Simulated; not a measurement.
A set of 12 reactions (redistribution), with CCSD(T)/CBS values in kJ/mol:

```json
{"reaction": "`O[SiH]([SiH3])Cl` + `CC(C)[O][Al]([F])[Cl]` → `O[Si]([SiH3])(Cl)Cl` + `CC(C)[O][AlH][F]`", "ΔE": "45.9"}
{"reaction": "`[CH3][GeH2][CH]=O` + `[Se]=C[TeH]` → `[CH3][GeH2][CH]=[Se]` + `O=C[TeH]`", "ΔE": "-20.8"}
{"reaction": "`[CH3][AlH][C](=N)[SeH]` + `C[O][GeH]([OH])[Cl]` → `C[O][GeH]([Cl])[SeH]` + `[CH3][AlH][C](=N)O`", "ΔE": "-28.0"}
{"reaction": "`F[SiH2][SbH2]` + `C1[SiH2][Se]1` → `[SiH3][SbH2]` + `F[SiH]1C[Se]1`", "ΔE": "-10.2"}
{"reaction": "`[NH2][Ga]([F])[Cl]` + `C#C[SiH2]CO` → `O[CH2][Ga]([F])[Cl]` + `C#C[SiH2]N`", "ΔE": "-5.5"}
{"reaction": "`C[As]1C[SiH2]1` + `O=C[O][GeH3]` → `C1[SiH2][AsH]1` + `CC(=O)[O][GeH3]`", "ΔE": "-18.5"}
{"reaction": "`NB(F)[SiH2]Cl` + `[CH3][V](=[NH])([F])[Cl]` → `C[SiH2]B(N)F` + `[NH]=[V]([F])([Cl])[Cl]`", "ΔE": "-25.5"}
{"reaction": "`O[PH][SbH2]` + `[NH2][Al]([F])[O][SiH3]` → `[NH2][Al]([F])[PH]O` + `[SiH3][O][SbH2]`", "ΔE": "157.0"}
{"reaction": "`C[Se][Hf]([Cl])([Cl])[Cl]` + `CO[SiH3]` → `[SiH3][O][Hf]([Cl])([Cl])[Cl]` + `C[Se]C`", "ΔE": "-123.5"}
{"reaction": "`BSB(O)Cl` + `CBCF` → `OB(Cl)CF` + `BSBC`", "ΔE": "-15.4"}
{"reaction": "`O[SiH]([SiH3])Cl` + `C#C[SiH](Cl)OC` → `CO[Si@H](Cl)[Si@H](O)Cl` + `C#C[SiH3]`", "ΔE": "12.1"}
{"reaction": "`[NH2][Ga]([F])[Cl]` + `BC#CN` → `[NH2][Ga]([NH2])[Cl]` + `BC#CF`", "ΔE": "145.9"}
```

Computed with an electronic-structure code on PBE0-D4/def2-TZVP structures; ΔE is electronic, products minus reactants. CCSD(T)/CBS adds triple-zeta CCSD(T) − MP2 to the extrapolated MP2 energy (def2 sets, frozen cores). DFT in def2-TZVPP. B3LYP here is the variant with VWN-RPA as its local correlation; programs differ in this. def2 core potentials past Kr. For As, Ga, Ge, Hf, Sb, Se, Te, V outer-core shells are correlated without core-valence functions, which leaves a few kJ/mol of doubt a bond. Scalar relativity is left out up to krypton. One conformer a species, not always the lowest.

Task: Give the mean, mean absolute and largest difference (level minus CCSD(T)/CBS, kJ/mol) for: r2SCAN-D4, ωB97M-V, B2PLYP, PBE, r2SCAN, PBE0, B3LYP, MP2/def2-TZVPP, SCS-MP2/def2-TZVPP, CCSD(T)/def2-TZVPP, HF/def2-QZVPP, MP2/def2-QZVPP, HF/CBS(def2), MP2/CBS(def2). (Estimate.)

Result: the program gave:
| level | mean | mean absolute | largest |
| --- | --- | --- | --- |
| r2SCAN-D4 | -0.3 | 5.3 | 21.3 |
| ωB97M-V | -1.4 | 3.7 | -12.0 |
| B2PLYP | -1.5 | 4.8 | -24.9 |
| PBE | -2.5 | 7.4 | -19.4 |
| r2SCAN | -0.3 | 5.3 | 21.6 |
| PBE0 | -1.1 | 5.2 | 17.7 |
| B3LYP | -1.2 | 5.5 | 20.1 |
| MP2/def2-TZVPP | -1.0 | 5.6 | -37.0 |
| SCS-MP2/def2-TZVPP | -1.0 | 4.3 | -25.3 |
| CCSD(T)/def2-TZVPP | 0.1 | 2.0 | -4.9 |
| HF/def2-QZVPP | 1.1 | 7.8 | -18.0 |
| MP2/def2-QZVPP | -1.0 | 5.1 | -34.2 |
| HF/CBS(def2) | 1.1 | 7.8 | -18.2 |
| MP2/CBS(def2) | -1.0 | 4.8 | -32.0 |

The largest T1 diagnostic in the set is 0.031, for `[NH]=[V]([F])([Cl])[Cl]` (customary mark 0.02).

CCSD(T)/CBS is a level of theory with its own doubt, and the functionals carry their triple-zeta basis error, so these figures describe this set and don't rank the functionals.

Wall times of runs on species here (5 to 14 atoms): PBE0-D4/def2-TZVPP single point (46 runs), 0.85 to 67 s each on 2 to 4 threads, plus one NVIDIA H100 GPU for 5 of the runs; CCSD(T)/def2-QZVPP single point, 6.5 s on one NVIDIA H100 GPU, with 2 threads; B97M-V/def2-TZVPP single point (37 runs), 2.4 s to 3.9 min each on 2 to 4 threads, plus one NVIDIA H100 GPU for 3 of the runs; MP2/def2-QZVPP single point (45 runs), 4.6 to 92 s each on 2 to 4 threads, plus one NVIDIA H100 GPU for 7 of the runs; PBE0-D4/def2-TZVP relaxation (46 runs), 4.9 s to 4.8 min each on 2 to 4 threads, plus one NVIDIA H100 GPU for 7 of the runs; PBE0-D4/def2-TZVP vibrational analysis (36 runs), 29 s to 5.1 min each on 2 to 4 threads, plus one NVIDIA H100 GPU for 2 of the runs. They ran on various AMD EPYC, Arm Neoverse and Intel Xeon processors (where recorded). Some hosts and some GPUs were shared with other jobs. The program was a development build.
